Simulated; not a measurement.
All-electron atom: the lawrencium ion Lr4+ in [Rn] 5f13. Calculated with a radial shooting solver on a logarithmic mesh with Libxc functionals: Dirac Kohn-Sham, PBE, spin-unpolarised, spherical densities, finite nucleus; open shells are shared between the two j in proportion to 2j + 1; Fermi nuclear charge, rms radius 5.95 fm (estimated from 0.836 A^(1/3) + 0.57 fm).

Spin-orbit splittings of the eigenvalues, e(l+1/2) - e(l-1/2), with zeta = 2 splitting/(2l+1) and mean radii in bohr:

| shell | occ. | splitting (eV) | zeta (eV) | <r> j=l-1/2 | <r> j=l+1/2 |
|---|---|---|---|---|---|
| 2p | 6 | 6830 | 4553 | 0.03733 | 0.04918 |
| 3p | 6 | 1619 | 1080 | 0.1149 | 0.1361 |
| 3d | 10 | 303.5 | 121.4 | 0.1165 | 0.1225 |
| 4p | 6 | 445.4 | 296.9 | 0.2620 | 0.3018 |
| 4d | 10 | 77.61 | 31.05 | 0.2947 | 0.3058 |
| 4f | 14 | 21.94 | 6.268 | 0.2872 | 0.2925 |
| 5p | 6 | 118.4 | 78.95 | 0.5498 | 0.6324 |
| 5d | 10 | 17.39 | 6.956 | 0.6854 | 0.7129 |
| 5f | 13 | 2.797 | 0.7993 | 0.9405 | 0.9671 |
| 6p | 6 | 19.98 | 13.32 | 1.271 | 1.509 |

Time and hardware: the run behind this took 0.27 s of wall time on one thread (processor not recorded).
